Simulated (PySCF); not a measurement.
Telling isomers of C3H9N3Si2 apart by NMR

[PySCF: NMR shieldings at PBE0/pcSseg-1/GIAO; GFN2-xTB structure; isolated molecule; non-relativistic Hamiltonian; one averaged value for each set of equivalent atoms; one conformer]

Referencing at the same level of theory: TMS for 1H, 13C. Where no couplings were computed, multiplicities follow the n + 1 count of equivalent neighbours, and m marks all less simple cases (inequivalent or close neighbours, rings, F or P nearby). Shifts are as computed. Against solution values, carbons near 30 ppm lie about +3 ppm off and those near 130 ppm about +5 ppm. Of 1211 compounds with measured shifts, 218 miss one by over three times the rms of a fit or turn the order of signals round; such compounds aren't used in these exercises. OH and NH positions are gas-phase values without hydrogen bonding to other molecules.

(1) Tabulate the signals of `N#C[C@@H]1C[Si@H]1[SiH](N)N`, `N#C[Si@H]1NCCN[SiH2]1`, `C=CN([SiH3])[Si@H](N)C#N`, `C=N[Si@@](C)(N)[SiH2]C#N` and their relative energies.

(2) What is the quickest way to tell N#C[Si@H]1NCCN[SiH2]1 from C=N[Si@@](C)(N)[SiH2]C#N?

(3) What is the quickest way to tell N#C[Si@H]1NCCN[SiH2]1 from C=CN([SiH3])[Si@H](N)C#N?

(4) What is the quickest way to tell N#C[C@@H]1C[Si@H]1[SiH](N)N from C=CN([SiH3])[Si@H](N)C#N?

Results:

(1) 
```json
{"SMILES": "N#C[C@@H]1C[Si@H]1[SiH](N)N", "carbon types": "1×C 1×CH 1×CH2", "δC": "128.7, 7.0, -7.2", "δH": "5.30 (d, 1H), 2.50 (m, 1H), 1.06 (m, 1H), 1.02 (m, 1H), 0.98 (m, 1H), 0.77 (br s, 2H), 0.60 (br s, 2H)", "E rel. (kcal/mol)": "13.9"}
{"SMILES": "N#C[Si@H]1NCCN[SiH2]1", "carbon types": "1×C 2×CH2", "δC": "125.9, 50.1, 49.8", "δH": "5.40 (m, 1H), 5.25 (m, 1H), 4.83 (m, 1H), 3.37 (m, 1H), 3.36 (m, 1H), 2.93 (m, 1H), 2.87 (m, 1H), 0.98 (br s, 1H), 0.49 (br s, 1H)", "E rel. (kcal/mol)": "5.5"}
{"SMILES": "C=CN([SiH3])[Si@H](N)C#N", "carbon types": "1×C 1×CH 1×CH2", "δC": "146.7, 123.9, 95.1", "δH": "7.19 (m, 1H), 4.98 (s, 1H), 4.56 (s, 3H), 4.53 (m, 1H), 4.39 (m, 1H), 1.31 (br s, 2H)", "E rel. (kcal/mol)": "0.0"}
{"SMILES": "C=N[Si@@](C)(N)[SiH2]C#N", "carbon types": "1×C 1×CH2 1×CH3", "δC": "173.7, 125.1, 1.0", "δH": "9.17 (d, 1H), 8.64 (d, 1H), 4.06 (m, 1H), 4.04 (m, 1H), 0.96 (br s, 2H), 0.44 (s, 3H)", "E rel. (kcal/mol)": "5.5"}
```

Energies are electronic energies at PBE0/pcSseg-1 on these geometries, without zero-point or thermal terms, each for the one conformer computed, which needn't be the lowest.

(2) Both give the same number of carbon signals, but DEPT or the intensities differ. The first has an sp3 CH2 bonded to N at 50.1 ppm, the second a C=N carbon (CH2) at 173.7 ppm. Their most deshielded carbons lie at 125.9 and 173.7 ppm. In the proton spectra the most deshielded non-exchanging signals are 5.40 (m, 1H) and 9.17 (d, 1H).

(3) Both give the same number of carbon signals, but DEPT or the intensities differ. The first has an sp3 CH2 bonded to N at 49.8 ppm, the second an alkene carbon bearing nitrogen (CH) at 146.7 ppm. Their most deshielded carbons lie at 125.9 and 146.7 ppm. In the proton spectra the most deshielded non-exchanging signals are 5.40 (m, 1H) and 7.19 (m, 1H).

(4) Both give the same number of carbon signals, with the same numbers of each carbon type, so the positions decide. The first has a three-membered-ring carbon (CH2) at 7.0 ppm, the second an alkene carbon bearing nitrogen (CH) at 146.7 ppm. Their most deshielded carbons lie at 128.7 and 146.7 ppm. In the proton spectra the most deshielded non-exchanging signals are 5.30 (d, 1H) and 7.19 (m, 1H).

Run times: 4 timed runs behind this (PBE0/pcSseg-1 NMR shielding; inputs of 17 atoms) took 50 s to 1.8 min of wall time each, on one thread of various Arm Neoverse and Intel Xeon processors. The hosts were shared with other jobs.
